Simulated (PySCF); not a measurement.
C3H6O2Si, SMILES C=C1OC([SiH3])O1. Atoms are numbered in the order given.

```xyz
12

C      2.5828     0.5354     0.0000
C      1.3630     0.0126     0.0000
O      0.5243    -0.3429     1.0152
C     -0.4097    -0.7173     0.0000
Si    -2.0005     0.3558     0.0000
O      0.5243    -0.3429    -1.0152
H      3.0771     0.7457    -0.9465
H      3.0771     0.7457     0.9465
H     -0.5889    -1.8093     0.0000
H     -2.7902     0.0274     1.2218
H     -2.7902     0.0274    -1.2218
H     -1.5832     1.7846     0.0000
```
Charge 0, spin multiplicity 1.

Geometry: PBE0-D3(BJ)/def2-SVP. The structure was generated by enumeration, and PubChem lists no compound with its InChIKey, so it may never have been made.

Two levels are set side by side: PBE/pcSseg-1 (PySCF) and PBE0/pcSseg-1 (PySCF). GIAO shifts against H2O (¹⁷O), TMS (²⁹Si), TMS (¹H), TMS (¹³C) at the same level; non-relativistic, no solvent, atoms listed together averaged. Differences are taken from unrounded values.

| quantity | PBE0 | PBE | PBE minus PBE0 |
|---|---|---|---|
| δ(¹³C) of C1 (ppm) | 59.4 | 55.2 | -4.2 |
| δ(¹³C) of C2 (ppm) | 178.1 | 176.6 | -1.5 |
| δ(¹⁷O) of O3, O6 (ppm) | 165.9 | 181.3 | 15.4 |
| δ(¹³C) of C4 (ppm) | 112.6 | 117.1 | 4.4 |
| δ(²⁹Si) of Si5 (ppm) | -69.1 | -75.6 | -6.4 |
| δ(¹H) of H7, H8 (ppm) | 3.76 | 3.57 | -0.19 |
| δ(¹H) of H9 (ppm) | 6.83 | 7.11 | 0.27 |

Rough cost on one machine, each run with all the roots and properties that it gave: PBE0 against PBE within a factor of 2.
